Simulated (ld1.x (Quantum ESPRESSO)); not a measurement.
# PBEsol TM semilocal dataset for francium, scalar-relativistic all-electron reference.

| Property | Result |
| --- | --- |
| Element | Fr |
| Generator | ld1.x (Quantum ESPRESSO) 7.5 |
| Type | norm-conserving Troullier–Martins (semilocal form) |
| Functional | PBEsol |
| Relativity | scalar-relativistic |
| Frozen core | [Rn] |
| Valence charge | 1 |
| Reference configuration | 7s1 7p0 |
| Partial waves | 7s (bound): rc 4.05 bohr; 7p (bound, empty): rc 4.05 bohr; 6d channel at 0.3 Ry: rc 3.20 bohr |
| Local potential | the d channel |
| Core correction | a·sin(br)/r model core inside 2.50 bohr |

Poles of the logarithmic derivatives, all-electron (AE) and pseudo (PS). s: poles at 0.8, 4.3 (AE) and 0.7, 2.5 (PS) Ry. p: poles at -0.8, 1.6 (AE) and 0.2, 2.6 (PS) Ry. d: poles at 0.5, 3.1 (AE) and 0.5, 3.0 (PS) Ry. Test radius 4.38 bohr.

- Cutoffs needed: 6 Ry and 6 Ry (the cutoffs (Ry, on a coarse ladder) from which the occupation-weighted sum of valence levels, in a spherical-Bessel basis at the reference potential, stays within 10 and 1 mRy of its value at 400 Ry)
- Ghost test: no extra level below or beside the all-electron valence levels (s, p, d tested); the semilocal form is local in each channel, so this says nothing of the separable form that plane-wave codes build from it (spherical-Bessel basis up to 400 Ry, 20 bohr box)
- Largest excitation error: -9.5 meV (all-electron minus pseudo) for 7s0 7p1, out of 2 test configurations

Timing: the run behind this took 0.74 s of wall time on one thread (processor not recorded).
